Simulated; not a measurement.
Reactions of CH$_{5}$AlO$_{2}$Si (`O=[CH][Al]([OH])[SiH3]`).

Calculated with an electronic-structure code (gas phase, PBE0-D4/def2-TZVP geometries, no zero-point term in ΔE). CCSD(T)/CBS is the MP2 limit (def2-TZVPP, def2-QZVPP) plus CCSD(T) − MP2 in def2-TZVPP, frozen cores. This one scheme is used for every species. Functionals use def2-TZVPP. Elements past krypton have def2 core potentials. For Ga, Ge, Mg, Te outer-core shells are correlated without core-valence functions, which leaves a few kJ/mol of doubt a bond. Scalar relativity is left out up to krypton. One conformer a species, not always the lowest.

| reaction | CCSD(T)/CBS(def2) (kJ/mol) |
| --- | --- |
| `O=[CH][Al]([OH])[SiH3]` + `N=CF` → `[OH][AlH][SiH3]` + `N=C(F)C=O` | ? |
| `O=[CH][Al]([OH])[SiH3]` + `CS[SiH3]` → `[CH3][Al]([OH])[SiH3]` + `O=CS[SiH3]` | -85 |
| `O=[CH][Al]([OH])[SiH3]` + `C#CS` → `C#CSC=O` + `[OH][AlH][SiH3]` | -22 |
| `O=[CH][Al]([OH])[SiH3]` + `[OH][GaH][F]` → `[F][GaH][O][SiH3]` + `O=[CH][AlH][OH]` | -96 |
| `O=[CH][Al]([OH])[SiH3]` + `[OH][Mg][N]([SiH3])[SiH3]` → `[SiH3][O][Mg][N]([SiH3])[SiH3]` + `O=[CH][AlH][OH]` | -117 |
| `O=[CH][Al]([OH])[SiH3]` + `CC(C)(F)F` → `[OH][Al]([F])[SiH3]` + `CC(C)(F)C=O` | -241 |
| `O=[CH][Al]([OH])[SiH3]` + `C=NC#N` → `C=[N][Al]([OH])[SiH3]` + `N#CC=O` | ? |
| `O=[CH][Al]([OH])[SiH3]` + `OC[SiH2]Cl` → `[SiH3]OC[SiH2]Cl` + `O=[CH][AlH][OH]` | -79 |
| `O=[CH][Al]([OH])[SiH3]` + `CC[TeH]` → `CC([SiH3])[TeH]` + `O=[CH][AlH][OH]` | ? |
| `O=[CH][Al]([OH])[SiH3]` + `F[SiH]1[O][GeH2]1` → `O=[CH][AlH][OH]` + `F[Si]1([SiH3])[O][GeH2]1` | 4 |

**Question.** Fill in the missing values. (Estimate.)

**Answer.** The calculation gave: `O=[CH][Al]([OH])[SiH3]` + `N=CF` → `[OH][AlH][SiH3]` + `N=C(F)C=O`: -7.4 kJ/mol; `O=[CH][Al]([OH])[SiH3]` + `C=NC#N` → `C=[N][Al]([OH])[SiH3]` + `N#CC=O`: -111.2 kJ/mol; `O=[CH][Al]([OH])[SiH3]` + `CC[TeH]` → `CC([SiH3])[TeH]` + `O=[CH][AlH][OH]`: +7.9 kJ/mol.

Largest T1 diagnostic: 0.017, for `C#CSC=O`.

Wall times of runs on species here (5 to 15 atoms): PBE0-D4/def2-TZVPP single point (26 runs), 0.75 to 4.9 s each on 2 to 4 threads, plus one NVIDIA H100 GPU for one of the runs; CCSD(T)/def2-QZVPP single point (2 runs), 2.2 to 5.7 min each on 2 threads. They ran on various AMD EPYC, Arm Neoverse and Intel Xeon processors (where recorded). Some hosts and some GPUs were shared, and the program was a development build.
